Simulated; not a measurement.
Coupled-cluster diagnostics for trans-Ti(THF)2F4 (C₈H₁₆F₄O₂Ti).

Geometry of the singlet (PBE-D4/def2-SVP):

Cartesian coordinates in Å:
```
C 0.8337 -0.1221 2.9470
C 0.2173 -0.4298 4.3111
C -1.2822 -0.5132 3.9910
C -1.4428 0.6153 2.9816
C 0.3176 -1.1855 -2.6817
C 0.3191 -0.9462 -4.1893
C 0.9152 0.4645 -4.2962
C 0.2622 1.1750 -3.1168
F 0.0707 -1.2972 -0.0127
F -0.1770 2.1977 -0.6385
F 1.6417 0.7339 0.4931
F -1.8860 0.4595 0.2330
O -0.2131 0.5844 2.2066
O 0.1289 0.1387 -2.1000
Ti -0.0874 0.5155 0.0174
H 1.7300 0.5243 2.9762
H 1.0775 -1.0386 2.3716
H 0.6282 -1.3602 4.7494
H 0.4123 0.3965 5.0263
H -1.5283 -1.4861 3.5165
H -1.9319 -0.3869 4.8789
H -2.2759 0.5021 2.2662
H -1.5122 1.6085 3.4790
H -0.4933 -1.8401 -2.3142
H 1.2821 -1.5891 -2.3100
H 0.9018 -1.7155 -4.7324
H -0.7171 -0.9593 -4.5874
H 2.0173 0.4323 -4.1668
H 0.6988 0.9650 -5.2600
H 0.8461 2.0029 -2.6780
H -0.7533 1.5537 -3.3609
```

Correlated methods freeze 19 core orbitals; core or outer-core shells of Ti are correlated, in sets that lack core-valence functions. Another isomer (singlet) lies 0.43 eV lower at PBE0-D4/def2-TZVP; other spin states weren't run for this one.

Problem. Estimate the CCSD(T) correlation energy, the shares of MP2 and (T), T1 and the reference's ⟨S²⟩ for: charge 0, singlet, own geometry in def2-SVP; and the rough time on 2 threads of AMD EPYC 7R13 on a shared host and a share (18 GiB) of an NVIDIA H100 80GB HBM3.

Solution. 
```tsv
state	basis	correlation (eV)	MP2 share (%)	(T) share (%)	T1	⟨S²⟩ (pure)	wall time
charge 0, singlet, own geometry	def2-SVP	-74.815	93.3	3.1	0.016	0.00 (0.00)	48 s
```
Customary marks for T1 are 0.02 (closed shells), 0.045 (open shells) and about 0.05 (3d metals). T1 stays under 0.02 throughout.
